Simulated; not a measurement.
Pt4+, configuration [Xe] 4f14 5d6. Calculated with a radial shooting solver on a logarithmic mesh with Libxc functionals: scalar-relativistic Kohn-Sham, r2SCAN, spin-polarised, spherical densities, finite nucleus; open shells are filled with parallel spins first (spin-orbit coupling, left out, can overturn this in heavy ions); meta-GGA in the generalised Kohn-Sham scheme; Fermi nuclear charge, rms radius 5.427 fm.

Radial electron density D(r) = 4 pi r^2 rho(r):

```
   r/bohr * D(r) (the largest magnitude, 146, reaches the edge; | marks zero)
0.0006435 | *
0.0008651 |  *
 0.001163 |    *
 0.001564 |      *
 0.002103 |          *
 0.002827 |              *
   0.0038 |                    *
 0.005069 |                           *
 0.006815 |                                  *
 0.009163 |                                       *
  0.01232 |                                        *
  0.01656 |                                     *
  0.02227 |                                   *
  0.02994 |                                       *
  0.04025 |                                                 *
  0.05412 |                                                      *
  0.07276 |                                               *
  0.09782 |                                          *
   0.1315 |                                                 *
   0.1754 |                                              *
   0.2358 |                             *
   0.3171 |                             *
   0.4263 |                               *
   0.5731 |                  *
   0.7706 |         *
    1.036 |      *
    1.393 |   *
    1.873 |*
    2.518 *
    3.385 *
    4.551 *
```

D(r) has 4 maxima, at r = 0.0115, 0.0528, 0.147, 0.384 bohr, and minima at 0.0221, 0.0947, 0.270 bohr, inside which lie 1.88, 11.02, 29.88 electrons.

The calculation behind this took 0.34 s on one thread of Arm Neoverse N1. The host was shared with other jobs, which can slow a run.
